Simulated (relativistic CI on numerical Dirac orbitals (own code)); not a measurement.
# Electric-dipole transitions in Bh LXXVIII

Computed by Dirac-Coulomb-Breit CI, orbitals from a KLI potential per configuration, QED by a radiative potential, unscaled Slater integrals (own radial code, finite nucleus).

CI space (outside the closed core [Ar]): 3d10 4s2, 3d10 4s 4p, 3d10 4p2, 3d10 4s 4d, 3d10 4s 4f, 3d10 4d2, 3d10 4p 4d, 3d10 4f2, 3d10 4p 4f, 3d10 4d 4f, 3d10 4s 5s, 3d10 4s 5p, 3d10 4s 5d, 3d10 4s 5f, 3d10 4s 5g, 3d10 4s 6s, 3d9 4s2 4p, 3d10 4s 6p, 3d10 4s 6d, 3d10 4s 6f, 3d9 4s2 4d, 3d10 4s 7s, 3d9 4s2 4f, 3d9 4s2 5s, 3d9 4s2 5p, 3d9 4s2 5d. Double excitations out of closed p, d and f shells are left out; levels of such configurations are missing from the list, as are those of other unlisted configurations, and high levels can miss mixing partners. These lack a partner that the ground configuration has and come out too high: 3d9 4s2 4p, 3d9 4s2 4d, 3d9 4s2 4f, 3d9 4s2 5s, 3d9 4s2 5p.

```tsv
λ vac (nm)	Lower	Upper	A (s⁻¹)	gf	Branching (%)
0.21947	3d10 4s2 1S_0 [1]	3d9 4s2 4f 1P°_1 [164]	2.04e+15	4.42e+00	99.6
0.23306	3d10 4s2 1S_0 [1]	3d9 4s2 4f 1P°_1 [156]	1.69e+15	4.13e+00	99.6
0.48645	3d10 4s 4p 3P°_2 [5]	3d10 4s 5d 3D_3 [93]	4.93e+13	1.22e+00	89.9
0.51786	3d10 4s 4d 3D_1 [9]	3d10 4s 5f 3F°_2 [95]	8.37e+13	1.68e+00	82.8
0.51983	3d10 4s 4d 3D_2 [10]	3d10 4s 5f 3F°_3 [96]	8.82e+13	2.50e+00	87.3
0.54394	3d10 4s 4d 3D_3 [11]	3d10 4s 5f 3F°_4 [97]	1.01e+14	4.04e+00	99.2
0.54711	3d10 4s 4d 1D_2 [12]	3d10 4s 5f 1F°_3 [98]	9.51e+13	2.99e+00	93.7
0.59932	3d10 4s 4f 3F°_2 [17]	3d10 4s 5g 3G_3 [99]	1.66e+14	6.27e+00	91.5
0.59963	3d10 4s 4f 3F°_3 [18]	3d10 4s 5g 3G_4 [100]	1.73e+14	8.38e+00	94.3
0.60884	3d10 4s 4f 3F°_4 [19]	3d10 4s 5g 3G_5 [101]	1.79e+14	1.09e+01	99.7
0.61032	3d10 4s 4f 1F°_3 [20]	3d10 4s 5g 1G_4 [102]	1.71e+14	8.58e+00	95.3
0.65397	3d10 4s 4p 3P°_2 [5]	3d10 4s 5s 3S_1 [52]	5.96e+13	1.15e+00	64.6
1.2041	3d10 4p 4d 3F°_2 [13]	3d10 4d2 3F_2 [35]	1.87e+13	2.03e+00	50.3
1.2140	3d10 4s 4p 3P°_1 [3]	3d10 4s 4d 3D_2 [10]	2.51e+13	2.78e+00	99.8
1.2154	3d10 4p2 1D_2 [8]	3d10 4p 4d 3F°_3 [30]	1.20e+13	1.86e+00	35.3
1.2164	3d10 4p2 3P_0 [4]	3d10 4p 4d 3D°_1 [14]	2.50e+13	1.66e+00	99.0
1.2245	3d10 4p 4f 3G_4 [24]	3d10 4d 4f 3H°_5 [60]	1.68e+13	4.16e+00	96.9
1.2256	3d10 4p2 1D_2 [8]	3d10 4p 4d 3D°_2 [27]	1.25e+13	1.41e+00	36.6
1.2347	3d10 4p 4f 3G_3 [21]	3d10 4d 4f 3H°_4 [53]	1.78e+13	3.66e+00	99.3
1.2360	3d10 4p 4d 3F°_3 [16]	3d10 4d2 1G_4 [38]	1.17e+13	2.41e+00	68.6
1.2413	3d10 4p 4d 3D°_1 [14]	3d10 4d2 3F_2 [35]	1.83e+13	2.11e+00	49.2
1.2984	3d10 4s 4p 3P°_2 [5]	3d10 4p2 3P_2 [25]	1.55e+13	1.96e+00	49.7
1.3109	3d10 4s2 1S_0 [1]	3d10 4s 4p 1P°_1 [6]	2.11e+13	1.63e+00	100.0
1.3203	3d10 4s 4p 3P°_1 [3]	3d10 4p2 1D_2 [8]	9.10e+12	1.19e+00	98.7
1.3219	3d10 4s 4d 3D_2 [10]	3d10 4p 4d 3F°_3 [30]	2.17e+13	3.97e+00	63.8
1.3240	3d10 4s 4f 3F°_4 [19]	3d10 4p 4f 3G_5 [45]	1.43e+13	4.15e+00	95.3
1.3371	3d10 4s 4p 1P°_1 [6]	3d10 4p2 3P_2 [25]	1.56e+13	2.09e+00	50.1
1.3374	3d10 4s 4d 3D_3 [11]	3d10 4p 4d 3F°_4 [31]	1.53e+13	3.69e+00	99.9
2.9514	3d10 4s 4p 3P°_2 [5]	3d10 4s 4d 3D_3 [11]	1.77e+12	1.62e+00	100.0
3.1039	3d10 4p 4d 3D°_3 [33]	3d10 4d2 3F_4 [49]	2.90e+12	3.77e+00	69.1
```

Terms are leading LS components. Brackets give the number of a level in order of energy, since labels repeat. The list gives strong lines, with weight on those to low levels, without lines whose two gauges differ by over a factor of 2.5, among the lowest 184 of 202 levels, so that lines to higher ones, which can be the strongest, are missing. Levels whose partners in the same complex of configurations lie outside the list can be far off, and so can their lines. Rates are taken at the computed energies, electric ones in the length gauge.

At this charge energies of transitions that change n are usually good to better than 1 %, and those within a shell (Δn = 0) to a few per cent.

Question: From the table, what is the radiative lifetime of 3d10 4d2 3F_2?

Answer: The listed rates from this level add up to about 3.70e+13 s⁻¹, 99 % of its decay; with all channels τ = 2.69e-14 s.

LS names give the leading component of a level, which can be under half, so a name can repeat, a term be missing and a line seem to break the LS rules.

Time and hardware: the run behind this needed 1.6 s (wall time) on one thread of Intel Xeon 6975P-C (Granite Rapids). The host was shared with other jobs.
